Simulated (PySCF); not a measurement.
The aim was a calculation of tetrasilane (H$_{10}$Si$_{4}$), singlet, geometry from GFN2-xTB with MP2/STO-3G (PySCF).

The PySCF input:
```python
from pyscf import gto, scf, mp

mol = gto.M(
    atom='''
Si    2.12583184   -0.97992047    0.95213831
Si    1.08981859    0.98375056    0.30426897
Si   -0.75044984    0.70364371   -1.09076116
Si   -2.44442748   -0.60418660
H     3.28463556   -0.80359186    1.82955270
H     1.19310244   -1.85202856    1.67198931
H     2.60001803   -1.74488376   -0.20450490
H     2.07880162    1.89236712   -0.29930356
H     0.65736030    1.72312849    1.50366285
H    -0.28813097    0.11273720   -2.35935737
H    -1.29524875    2.00357968   -1.51659198
H    -2.96034576   -0.04672178    1.03956982
H    -3.60309509   -0.77983848   -1.09151795
H    -1.95792107   -1.95076868    0.10048935
''',
    basis='sto-3g',
    verbose=3,
)

mf = scf.RHF(mol)
mf.kernel()

pt = mp.MP2(mf)
pt.kernel()
print('E(MP2) = %.10f' % pt.e_tot)
```

Output, abridged:

```
Traceback (most recent call last):
  File "input.py", line 3, in <module>
  File "site-packages/pyscf/gto/mole.py", line 119, in M
  File "site-packages/pyscf/gto/mole.py", line 2558, in build
  File "site-packages/pyscf/gto/mole.py", line 394, in format_atom
  File "site-packages/pyscf/gto/mole.py", line 394, in <listcomp>
  File "site-packages/pyscf/gto/mole.py", line 372, in str2atm
ValueError: Coordinates error in Si   -2.44442748   -0.60418660
```

**Question.** What went wrong, and how is it mended?

**Answer.** The z coordinate of atom 4 was lost. The run stops with an error: `ValueError: Coordinates error in Si   -2.44442748   -0.60418660`. Mend: give three coordinates.
```diff
-Si   -2.44442748   -0.60418660
+Si   -2.44442748   -0.60418660   -0.21378814
```
The mended run converges to -1148.44494 Eh.
